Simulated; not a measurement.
**Ligand exchange: C3H6 + GaH2I → C2H3I + GaH2(CH3)**

Species: C3H6 (propene) `C=CC`, singlet; GaH2I `[GaH2][I]`, singlet; C2H3I `C=CI`, singlet; GaH2(CH3), singlet. The partners trade CH3 for I: C–CH3 and Ga–I bonds give way to C–I and Ga–CH3.

Shapes, held fixed at every level: PBE0-D4/def2-TZVP. Programs: an electronic-structure code. Electronic energies: no zero-point or thermal term.

```
               level                   kind  ΔE (kJ/mol)  less CCSD(T)/def2-TZVPP core time (sum over the molecules)
    SPW92/def2-TZVPP                    LDA       +164.1                     +2.4                              8.5 s
   PBE-D4/def2-TZVPP                    GGA       +160.4                     -1.3                               13 s
r2SCAN-D4/def2-TZVPP               meta-GGA       +167.9                     +6.2                               23 s
  PBE0-D4/def2-TZVPP          global hybrid       +170.4                     +8.7                               13 s
       CCSD/def2-SVP  coupled cluster or CI       +188.5                    +26.8                                  –
     CCSD/def2-TZVPP  coupled cluster or CI       +166.0                     +4.3                                  –
  CCSD(T)/def2-TZVPP  coupled cluster or CI       +161.7                      0.0                            2.8 min
```

The highest level, CCSD(T)/def2-TZVPP, gives ΔE = +161.7 kJ/mol; the levels span +160.4 to +188.5. The column of differences is taken from that level and isn't an error. No measured value is set beside it here. For atoms past krypton def2 sets carry core potentials with scalar relativity. Relativity is left out for Ga. Outer-core shells of Ga, I are correlated, in sets that cover them unevenly. Core time is wall time times threads, on shared x86 and Arm servers, and rough.

Time and hardware: 27 timed runs behind this (inputs of 4 to 9 atoms) needed 0.6 to 38 s of wall time each (median 1.6 s), on 2 to 4 threads of Arm Neoverse V1 (where recorded). Of these: PBE0-D4/def2-TZVPP single point (4 runs), 1.1 to 1.6 s each; CCSD(T)/def2-SVP single point (4 runs), 0.85 to 1.8 s each; r2SCAN-D4/def2-TZVPP single point (4 runs), 1.8 to 3.2 s each; PBE0-D4/def2-TZVP vibrational analysis (3 runs), 29 to 38 s each. Each time covers all that its run computed. Some hosts were shared, so the times are rough. The program was a development build.
